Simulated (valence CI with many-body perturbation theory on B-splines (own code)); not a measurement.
**At⁷²⁺: electric-dipole lines**

Computed by relativistic CI+MBPT: three valence electrons over a frozen Dirac-Fock core [Ne], radial functions for each j: 11 s, 11 p, 10 d, 8 f, 5 g, 2 h, with the one-electron correlation potential Σ1 (screened to all orders), the two-electron term Σ2, the three-electron term Σ3, Breit, model QED; selected single and double excitations, second order for the rest, scaled by the run's own slope (own B-spline code, finite nucleus).

No measured spectrum was set against this ion. As an estimate, large intervals hold to a few tenths of a per cent, small ones and those within an open d or f shell to about a per cent.

Lines 101 to 150 of 579 in falling wavelength, among levels below 4636.4 eV, chosen from the strongest by gf and those to the six lowest levels. Wavelengths and rates use the calculated energies. Electric multipoles are in the length gauge, E1 and E2 with the static RPA response of the core. Weak lines are less certain than strong ones. Lines between different terms over intervals too small for the method are left out, as are lines whose strength nearly cancels. The highest levels of a list are the least certain.

Levels are named by their leading jj configuration (3d3/2^4 stands for four electrons in 3d with j = 3/2), which in mixed levels can hold well under half, so a name can repeat and another be missing. Letters in brackets count levels of one name in rising energy.

| λ vac (Å) | Upper | Lower | A (s⁻¹) | S (a.u.) with core polarisation | S without |
| --- | --- | --- | --- | --- | --- |
| 30.13 | (3d3/2^2 3d5/2) J=3/2 | (3p3/2 3d3/2^2) J=1/2 | 1.71e+11 | 9.21e-03 | 9.31e-03 |
| 30.11 | (3p3/2 3d5/2^2) J=5/2 [a] | (3p3/2^2 3d5/2) J=7/2 | 2.14e+11 | 1.73e-02 | 1.75e-02 |
| 30.10 | (3s 3d5/2^2) J=9/2 | (3s 3p3/2 3d5/2) J=7/2 [a] | 5.45e+11 | 7.34e-02 | 7.42e-02 |
| 30.02 | (3p1/2 3d3/2 3d5/2) J=5/2 [a] | (3p1/2 3p3/2 3d3/2) J=3/2 [a] | 2.58e+11 | 2.07e-02 | 2.09e-02 |
| 30.02 | (3s 3d5/2^2) J=3/2 | (3s 3p3/2 3d5/2) J=1/2 | 2.99e+11 | 1.60e-02 | 1.61e-02 |
| 30.01 | (3d3/2^2 3d5/2) J=5/2 [a] | (3p3/2 3d3/2^2) J=3/2 [a] | 2.98e+11 | 2.39e-02 | 2.41e-02 |
| 29.96 | (3d3/2^2 3d5/2) J=9/2 | (3p3/2 3d3/2^2) J=7/2 | 5.26e+11 | 6.98e-02 | 7.05e-02 |
| 29.95 | (3p3/2 3d5/2^2) J=7/2 [a] | (3p3/2^2 3d5/2) J=9/2 | 1.34e+11 | 1.42e-02 | 1.43e-02 |
| 29.95 | (3p3/2 3d5/2^2) J=7/2 [a] | (3p3/2^2 3d5/2) J=7/2 | 1.63e+11 | 1.73e-02 | 1.75e-02 |
| 29.94 | (3s 3p1/2 3d5/2) J=5/2 [b] | (3s 3p1/2 3p3/2) J=3/2 [b] | 3.17e+11 | 2.52e-02 | 2.54e-02 |
| 29.84 | (3s 3d5/2^2) J=7/2 | (3s 3p3/2 3d5/2) J=7/2 [b] | 2.84e+11 | 2.98e-02 | 3.01e-02 |
| 29.84 | (3s 3p3/2 3d5/2) J=1/2 | (3s 3p3/2^2) J=1/2 | 6.43e+11 | 1.69e-02 | 1.71e-02 |
| 29.83 | (3d5/2^3) J=5/2 | (3p3/2 3d5/2^2) J=7/2 [b] | 2.58e+11 | 2.03e-02 | 2.05e-02 |
| 29.81 | (3d3/2^2 3d5/2) J=7/2 | (3p3/2 3d3/2^2) J=7/2 | 1.30e+11 | 1.36e-02 | 1.38e-02 |
| 29.81 | (3p3/2 3d3/2 3d5/2) J=5/2 [d] | (3p3/2^2 3d3/2) J=3/2 [b] | 5.72e+11 | 4.48e-02 | 4.53e-02 |
| 29.80 | (3d3/2 3d5/2^2) J=7/2 [b] | (3p3/2 3d3/2 3d5/2) J=5/2 [c] | 1.48e+11 | 1.55e-02 | 1.57e-02 |
| 29.74 | (3d3/2^2 3d5/2) J=7/2 | (3p3/2 3d3/2^2) J=5/2 | 4.14e+11 | 4.30e-02 | 4.35e-02 |
| 29.73 | (3p1/2 3p3/2 3d5/2) J=5/2 [a] | (3p1/2 3p3/2^2) J=5/2 | 2.59e+11 | 2.02e-02 | 2.04e-02 |
| 29.70 | (3p1/2 3d3/2 3d5/2) J=9/2 | (3p1/2 3p3/2 3d3/2) J=7/2 | 4.12e+11 | 5.32e-02 | 5.38e-02 |
| 29.69 | (3p1/2 3d3/2 3d5/2) J=3/2 [a] | (3p1/2 3p3/2 3d3/2) J=1/2 [a] | 1.69e+11 | 8.73e-03 | 8.83e-03 |
| 29.69 | (3d3/2 3d5/2^2) J=5/2 [b] | (3p3/2 3d3/2 3d5/2) J=5/2 [c] | 2.21e+11 | 1.72e-02 | 1.74e-02 |
| 29.69 | (3p3/2 3d5/2^2) J=9/2 | (3p3/2^2 3d5/2) J=9/2 | 5.53e+11 | 7.14e-02 | 7.22e-02 |
| 29.68 | (3s 3p3/2 3d5/2) J=5/2 [a] | (3s 3p3/2^2) J=5/2 | 4.16e+11 | 3.22e-02 | 3.26e-02 |
| 29.68 | (3p3/2 3d5/2^2) J=9/2 | (3p3/2^2 3d5/2) J=7/2 | 3.61e+11 | 4.66e-02 | 4.71e-02 |
| 29.68 | (3p1/2 3p3/2 3d5/2) J=1/2 | (3p1/2 3p3/2^2) J=1/2 | 4.71e+11 | 1.22e-02 | 1.23e-02 |
| 29.67 | (3d5/2^3) J=9/2 | (3p3/2 3d5/2^2) J=9/2 | 6.47e+11 | 8.34e-02 | 8.43e-02 |
| 29.62 | (3p1/2^2 3d5/2) J=5/2 | (3p1/2^2 3p3/2) J=3/2 | 2.19e+11 | 1.68e-02 | 1.70e-02 |
| 29.62 | (3s 3d3/2 3d5/2) J=3/2 [b] | (3s 3p3/2 3d3/2) J=3/2 [b] | 2.84e+11 | 1.46e-02 | 1.48e-02 |
| 29.61 | (3s 3p1/2 3d5/2) J=3/2 | (3s 3p1/2 3p3/2) J=3/2 [b] | 1.15e+11 | 5.88e-03 | 5.95e-03 |
| 29.61 | (3p3/2 3d3/2 3d5/2) J=7/2 [c] | (3p3/2^2 3d3/2) J=5/2 | 8.13e+11 | 8.33e-02 | 8.42e-02 |
| 29.59 | (3d3/2^2 3d5/2) J=5/2 [b] | (3p3/2 3d3/2^2) J=3/2 [b] | 5.29e+11 | 4.06e-02 | 4.11e-02 |
| 29.59 | (3p1/2 3d3/2 3d5/2) J=7/2 [a] | (3p1/2 3p3/2 3d3/2) J=5/2 [a] | 3.17e+11 | 3.24e-02 | 3.28e-02 |
| 29.59 | (3d3/2^2 3d5/2) J=1/2 | (3p3/2 3d3/2^2) J=1/2 | 4.30e+11 | 1.10e-02 | 1.11e-02 |
| 29.58 | (3d3/2 3d5/2^2) J=3/2 [b] | (3p3/2 3d3/2 3d5/2) J=1/2 [b] | 3.42e+11 | 1.75e-02 | 1.77e-02 |
| 29.54 | (3d5/2^3) J=3/2 | (3p3/2 3d5/2^2) J=1/2 | 4.10e+11 | 2.09e-02 | 2.11e-02 |
| 29.54 | (3p3/2^2 3d5/2) J=3/2 | (3p3/2^3) J=3/2 | 7.88e+11 | 4.01e-02 | 4.06e-02 |
| 29.53 | (3s 3d3/2 3d5/2) J=7/2 [a] | (3s 3p3/2 3d3/2) J=5/2 [a] | 5.15e+11 | 5.23e-02 | 5.29e-02 |
| 29.53 | (3p1/2 3d3/2 3d5/2) J=5/2 [b] | (3p1/2 3p3/2 3d3/2) J=3/2 [b] | 2.74e+11 | 2.09e-02 | 2.11e-02 |
| 29.53 | (3d3/2 3d5/2^2) J=5/2 [b] | (3p3/2 3d3/2 3d5/2) J=7/2 [c] | 1.98e+11 | 1.51e-02 | 1.53e-02 |
| 29.49 | (3p3/2 3d5/2^2) J=1/2 | (3p3/2^2 3d5/2) J=1/2 | 1.05e+12 | 2.65e-02 | 2.68e-02 |
| 29.47 | (3p3/2 3d5/2^2) J=3/2 [a] | (3p3/2^2 3d5/2) J=5/2 [a] | 5.80e+11 | 2.93e-02 | 2.96e-02 |
| 29.46 | (3p3/2 3d5/2^2) J=5/2 [b] | (3p3/2^2 3d5/2) J=5/2 [a] | 5.37e+11 | 4.06e-02 | 4.11e-02 |
| 29.45 | (3p1/2 3d3/2 3d5/2) J=3/2 [a] | (3p1/2 3p3/2 3d3/2) J=3/2 [a] | 3.10e+11 | 1.56e-02 | 1.58e-02 |
| 29.45 | (3p3/2 3d3/2 3d5/2) J=5/2 [c] | (3p3/2^2 3d3/2) J=5/2 | 4.19e+11 | 3.17e-02 | 3.20e-02 |
| 29.43 | (3p1/2 3d3/2 3d5/2) J=1/2 | (3p1/2 3p3/2 3d3/2) J=1/2 [a] | 4.65e+11 | 1.17e-02 | 1.18e-02 |
| 29.42 | (3d3/2^2 3d5/2) J=3/2 | (3p3/2 3d3/2^2) J=3/2 [a] | 3.05e+11 | 1.53e-02 | 1.55e-02 |
| 29.41 | (3s 3d5/2^2) J=1/2 | (3s 3p3/2 3d5/2) J=3/2 [b] | 7.43e+11 | 1.87e-02 | 1.89e-02 |
| 29.41 | (3p3/2 3d3/2 3d5/2) J=1/2 [b] | (3p3/2^2 3d3/2) J=3/2 [b] | 6.69e+11 | 1.68e-02 | 1.70e-02 |
| 29.35 | (3p3/2 3d5/2^2) J=3/2 [b] | (3p3/2^2 3d5/2) J=5/2 [b] | 4.89e+11 | 2.44e-02 | 2.47e-02 |
| 29.31 | (3p1/2 3d3/2 3d5/2) J=5/2 [a] | (3p1/2 3p3/2 3d3/2) J=5/2 [a] | 2.02e+11 | 1.51e-02 | 1.53e-02 |

Timing: the calculation behind this took 67 s of wall time on one thread of Arm Neoverse V1. The host was shared with other jobs.
